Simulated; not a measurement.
Ti VIII, configuration [Ne] 3s2 3p3.

Calculated with a radial shooting solver on a logarithmic mesh with Libxc functionals: scalar-relativistic Kohn-Sham, r2SCAN, spin-polarised, spherical densities, finite nucleus; open shells are filled with parallel spins first; meta-GGA in the generalised Kohn-Sham scheme; Fermi nuclear charge, rms radius 3.5921 fm.

Energy parts (eV):
total: -22782.128
kinetic: 22984.282
electron-nucleus: -52102.369
Hartree: 7379.106
exchange-correlation: -1043.146

Orbitals (lengths in bohr, moments of r in powers of bohr):
orbital  occ.  eigenvalue (eV)     <r^2>   <1/r>
1s up       1        -5032.320  0.006517   21.80
1s down     1        -5030.246  0.006512   21.81
2s up       1        -682.6751    0.1232   4.584
2s down     1        -681.6856    0.1228   4.580
2p up       3        -588.6603    0.1022   4.473
2p down     3        -586.5190    0.1021   4.468
3s up       1        -185.7328    0.9498   1.545
3s down     1        -176.2659    0.9713   1.527
3p up       3        -158.8575     1.009   1.457
3p down     0        -149.7584     1.036   1.441
3d up       0        -118.2132     1.039   1.279
3d down     0        -110.3123     1.054   1.281
4s up       0         -73.7557     4.338  0.7193
4s down     0         -67.0052     4.118  0.7582
4p up       0         -64.8842     4.993  0.6636

The highest occupied level is 3p up at -158.86 eV. The density falls to 0.001 e/bohr^3 at r = 2.17 bohr. The spin density at the nucleus is 0.596 e/bohr^3 (1s -2.105, 2s 1.193, 3s 1.508). Spin moment in Bohr magnetons: 3. For comparison, the ionisation energy in NIST's Atomic Spectra Database is 170.5 eV (semi-empirical). In exact Kohn-Sham theory the highest level is minus the ionisation energy, but local and semilocal functionals leave it too shallow, through self-interaction and a potential that decays too fast; potentials with the right tail come closer. Summed over all electrons, <r^2> = 5.821 bohr^2, which gives a Langevin (diamagnetic) susceptibility term of -4.61 x 10^-6 cm^3/mol.

Cost: the run behind this took 0.11 s of wall time on one thread (processor not recorded).
